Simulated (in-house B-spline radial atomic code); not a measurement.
Configurations of neutral radium, with energies counted from [Rn] 7s2. Computed with an all-electron radial atomic-structure program (B-spline basis): Dirac-Hartree-Fock, average of configuration, Fermi nucleus of rms radius 5.7211 fm. Energies include first-order Breit, QED and recoil terms.

Occupations are held fixed; configurations that lie above the ionisation limit could autoionise.

| configuration | E - E(ref) (eV) | highest orbital | its <r> (bohr) |
| --- | --- | --- | --- |
| [Rn] 7s1 (7g9/2)1 | 4.0734 | 7g9/2 | 63.48 |
| [Xe] 4f14 5d10 6s1 6p6 7s2 (8d5/2)1 | 41.599 | 8d5/2 | 25.23 |
| [Xe] 4f14 5d10 6s1 6p6 7s2 (10d5/2)1 | 41.991 | 10d5/2 | 57.35 |
| [Xe] 4f14 5d10 6s1 6p6 7s2 (7g7/2)1 | 42.053 | 7g7/2 | 63.47 |
| [Xe] 4f14 (5d3/2)4 (5d5/2)5 6s2 6p6 7s2 11s1 | 74.257 | 11s1/2 | 49.41 |

(1) Order these further configurations by energy, lowest first.
A. [Xe] 4f14 (5d3/2)3 (5d5/2)6 6s2 6p6 (6g7/2)1 7s2
B. [Kr] 4d10 4f14 5s2 (5p1/2)2 (5p3/2)3 5d10 6s2 6p6 7s2 (8p1/2)1
C. [Xe] 4f14 5d10 6s1 6p6 (6g7/2)1 7s2
D. [Kr] 4d10 4f14 5s2 (5p1/2)2 (5p3/2)3 5d10 6s2 6p6 7s2 (7g7/2)1
E. [Rn] 7s1 (9p1/2)1

Results:

(1) E (3.6092 eV), C (41.953 eV), A (79.879 eV), B (166.56 eV), D (167.68 eV).

Time and hardware: 11 timed runs behind this took 4.3 to 17 s of wall time each (median 13 s), on one thread (processor not recorded).
